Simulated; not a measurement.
Reactions of C2H4ClNO (`NC(Cl)=CO`).

Program: an electronic-structure code. Geometries: PBE0-D4/def2-TZVP. ΔE: electronic, gas phase. CCSD(T)/CBS is the MP2 limit (def2-TZVPP, def2-QZVPP) plus CCSD(T) − MP2 in def2-TZVPP, frozen cores. This one scheme is used for every species. Double bonds are as drawn, so ΔE can hold a change between cis and trans. For Ge, Se outer-core shells are correlated without core-valence functions, which leaves a few kJ/mol of doubt a bond. Scalar relativity is left out up to krypton. One conformer a species, not always the lowest.

Q: Order these by ΔE at CCSD(T)/CBS, lowest first. (Estimate.)
A. `N/C(Cl)=C\O` + `[AlH3]` → `N/C(Cl)=[CH]/[AlH2]` + H₂O
B. `N/C(Cl)=C\O` + H₂S → `O/C=C(/S)Cl` + NH₃
C. `N/C(Cl)=C\O` + H₂Se → `O/C=C(/Cl)[SeH]` + NH₃
D. `N/C(Cl)=C\O` + H–F → `N/C(F)=C\O` + HCl
E. `N/C(Cl)=C\O` + GeH₄ → `N/C(Cl)=[CH]/[GeH3]` + H₂O

A: A (-102.9 kJ/mol), E (-66.7 kJ/mol), B (-11.0 kJ/mol), C (+9.8 kJ/mol), D (+24.1 kJ/mol).

Largest T1 diagnostic: 0.013, for `O/C=C(/S)Cl`.

Wall-clock times of runs on species here: MP2/def2-QZVPP single point (6 runs), 18 to 35 s each. They ran on 2 to 4 threads of Arm Neoverse V1 or Intel Xeon 6975P-C. Shared hosts; development build.
